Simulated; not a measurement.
A geometry optimisation was started from the structure below. [SnBr2]+ (intended: bonds Sn1–Br2, Sn1–Br3), all coordinates scaled by 1.25.

```xyz
3

Sn     0.0000     0.0000     1.3567
Br     1.2604     2.0954    -0.6783
Br    -1.2604    -2.0954    -0.6783
```
Charge +1, spin multiplicity 2.

Does this structure survive relaxation with PBE/def2-TZVP with def2 ECPs, unrestricted as run, and what comes out?

After 8 energy evaluations the energy has fallen by 39.1 kcal/mol and the intended bonds are there. Against the start: Newly counted as bonds: Sn1–Br2 (3.18 → 2.47 Å), Sn1–Br3 (3.18 → 2.47 Å). The end point (C2v): minimum.

Final geometry:
Bonds (Å): Sn1–Br2 2.466, Sn1–Br3 2.466; angles (°): Br2–Sn1–Br3 120.4.

Another start of this set ends 1.41 kcal/mol lower at this level (same bonds; that end against this one: Br–Sn 2.62 against 2.47 Å; sorted bond angles differing by up to 51°, perhaps another electronic state; C2v). At the end point <S²> = 0.75. Spin–orbit coupling is left out, which matters for heavy atoms. Bonds are judged by distance (1.2 times the sum of covalent radii, 1.32 for bridging hydrogen, 1.5 where pieces are held stiffly; atoms across a flat four-ring of two O, N, S or halogen bridges, and doubly bridged s-block atoms, are not joined).
